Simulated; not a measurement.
The numbers below are computed, except where a source is named.
Fm, configuration [Rn] 5f12 7s2. Code: a radial shooting solver on a logarithmic mesh with Libxc functionals. Model: scalar-relativistic Kohn-Sham, LDA (Slater exchange, Perdew-Wang correlation), spin-polarised, spherical densities, finite nucleus; open shells are filled with parallel spins first (spin-orbit coupling, left out, can overturn this in heavy ions); Fermi nuclear charge, rms radius 5.89 fm (estimated from 0.836 A^(1/3) + 0.57 fm).

Unscreened Slater integrals over Kohn-Sham orbitals (eV). They are taken over the spin-up orbitals.

integral,value
"F0(7s,7s)",6.4941
"F0(7s,5f)",8.3301
"G3(7s,5f)",0.40614
"F0(7s,6p)",8.0988
"G1(7s,6p)",0.78167
"F0(5f,5f)",22.407
"F2(5f,5f)",10.933
"F4(5f,5f)",7.0941
"F6(5f,5f)",5.1955
"F0(5f,6p)",17.377
"F2(5f,6p)",7.4470
"G2(5f,6p)",4.8308
"G4(5f,6p)",3.5391
"F0(6p,6p)",15.270
"F2(6p,6p)",8.2850

Derived for the open shells (J is the average intra-shell exchange parameter used in DFT+U). 5f: F4/F2 = 0.649, F6/F2 = 0.475, J = (286 F2 + 195 F4 + 250 F6)/6435 = 0.9027 eV.

Timing: the calculation behind this took 0.36 s (wall time) on one thread (processor not recorded).
